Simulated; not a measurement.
Exchange energies: the exact (Fock) value of the Kohn-Sham orbitals and density-functional approximations, as 100 (|E| - |E exact|)/|E exact|, negative where the magnitude is too small. Species: V12+ [Ne] 3s1; He [He]; Cd+ [Kr] 4d10 5s1; B4+ 1s1; Hs2+ [Rn] 5f14 6d5 7s1. All-electron calculation, non-relativistic Kohn-Sham, exchange-only LDA, spin-polarised, spherical densities, point nucleus. Program: a radial shooting solver on a logarithmic mesh with Libxc functionals. Every spin shell is full or empty, so the densities are truly spherical. Functionals are evaluated on that one density, not self-consistently.

| functional | V12+ | He | Cd+ | B4+ | Hs2+ |
|---|---|---|---|---|---|
| exact (hartree) | -35.7357 | -0.986982 | -148.492 | -1.54493 | -560.793 |
| LDA | -8.10 | -13.60 | -4.90 | -14.20 | -3.32 |
| PBEsol | -3.63 | -5.29 | -2.27 | -6.28 | -1.60 |
| revPBE | -0.27 | +0.74 | -0.26 | -0.56 | -0.27 |
| OPTX | +0.03 | +0.40 | +1.22 | -0.56 | +2.23 |
| WC | -1.74 | -2.88 | -0.85 | -3.98 | -0.56 |
| AM05 | -7.03 | -10.34 | -4.56 | -10.99 | -3.17 |
| SOGGA | -3.68 | -5.50 | -2.28 | -6.50 | -1.60 |
| G96 | +0.04 | +0.65 | +0.37 | -0.36 | +0.47 |
| TPSS | +0.07 | +0.70 | -0.24 | +0.03 | -0.50 |
| revTPSS | -0.64 | +0.61 | -0.88 | +0.03 | -0.89 |
| SCAN | +0.23 | +0.72 | +0.20 | +0.04 | -0.04 |
| MS2 | -0.07 | +0.95 | -0.55 | +0.05 | -0.69 |
| Tao-Mo | -0.36 | +0.96 | -0.77 | +0.05 | -0.83 |
| TASK | -2.73 | +0.72 | -2.24 | +0.04 | -1.61 |

Timing: 5 timed runs behind this took 0.08 to 0.52 s of wall time each (median 0.15 s), on one thread (processor not recorded).
